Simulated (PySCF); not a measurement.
Compound: C₃H₄OSi.
SMILES with atom numbers: `[O:1]=[c:2]1[cH:3][c:4]1[SiH3:5]` (hydrogens: H6 on C3; H7, H8, H9 on Si5)

Theory: PySCF, PBE0/cc-pVDZ geometry optimisation, gas phase.

Q: What internal coordinates does the optimisation give?

A: 
```
                  bond  length (Å)     order
                 O1=C2       1.202    double
                 C2–C3       1.421  aromatic
                 C3–C4       1.359  aromatic
                C4–Si5       1.879    single
                 C2–C4       1.452  aromatic
                 C3–H6       1.093    single
Si5–H7, Si5–H8, Si5–H9       1.495    single
```

Bonds in one row agree within 0.01 Å and their mean is given. Orders are formal, as drawn. A selection of angles:
```
    angle  degrees
 O1–C2–C3    153.0
 O1–C2–C4    150.6
 C3–C2–C4     56.4
 C2–C3–C4     62.9
 C2–C3–H6    154.6
 C4–C3–H6    142.5
C3–C4–Si5    147.3
 C2–C4–C3     60.6
C2–C4–Si5    152.1
C4–Si5–H7    107.7
C4–Si5–H8    110.2
H7–Si5–H8    110.5
H7–Si5–H9    110.1
```

The 5 heavy atoms lie in one plane (0.001 Å rms). Si5 (SiH3 silicon) is tetrahedral (angles from 107.7° to 110.5°). The 3 C–C bonds span 1.359 Å (C3–C4, drawn aromatic) to 1.452 Å (C2–C4, drawn aromatic), a spread of 0.093 Å. The 3-membered ring C2–C3–C4 has internal angles of 56.4° to 62.9°.

Point group: Cs (tolerance 0.08 Å). Stationary, but not proved a minimum.

Run time: the PBE0/cc-pVDZ geometry optimisation behind this (9 atoms in its input) took 7.1 s of wall time on one thread of Arm Neoverse V2, with a peak memory of 0.53 GiB. The host was shared, so the time is rough.
